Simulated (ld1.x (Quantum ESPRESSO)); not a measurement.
**Building the RRKJ potential for Cm (PW91, scalar-relativistic).**

curium (Cm), norm-conserving RRKJ (Kleinman–Bylander form), made with ld1.x (Quantum ESPRESSO) 7.5 (PW91, scalar-relativistic). Core [Xe] 4f14 5d10, reference 5f7 6s2 6p6 6d2 7s1 7p0. Waves: 6p (bound): rc 2.60 bohr; 6d (bound): rc 2.50 bohr; 5f (bound): rc 1.35 bohr; 6s (bound): rc 2.35 bohr. Local part: the s channel. Core correction: Bessel-smoothed model core inside 1.25 bohr.

Occupied shells without a wave of their own: 7s. They enter only through the test configuration that unscreens the potential, and ld1.x also counts them in the model core charge.

Poles of the logarithmic derivatives, all-electron (AE) and pseudo (PS). s: poles at -4.0, 2.8 (AE) and -4.0, 0.9 (PS) Ry. p: poles at -1.6, 4.9 (AE) and -1.6, 3.5 (PS) Ry. d: poles at 1.1 (AE) and 1.1 (PS) Ry. f: poles at -0.4, 4.4 (AE) and -0.3, 4.1 (PS) Ry. Test radius 2.83 bohr.

* Largest excitation error: +5413 meV (all-electron minus pseudo) for 5f6 6s2 6p6 6d1 7s2 7p0, out of 7 test configurations

A Bessel basis up to 400 Ry misses an occupied level by 0.03 Ry, so cutoffs and ghosts were not judged. The potential misses its own reference levels by up to 2.5 eV, so it is not fit for use. ld1.x takes every shell without a wave as core, so the model core holds the 7s electrons as well and exchange and correlation see them twice. This cancels in the reference configuration, but the file is broken for other ones, and its errors say nothing about a proper core correction.

Run time: the calculation behind this took 3.1 s of wall time on one thread (processor not recorded).
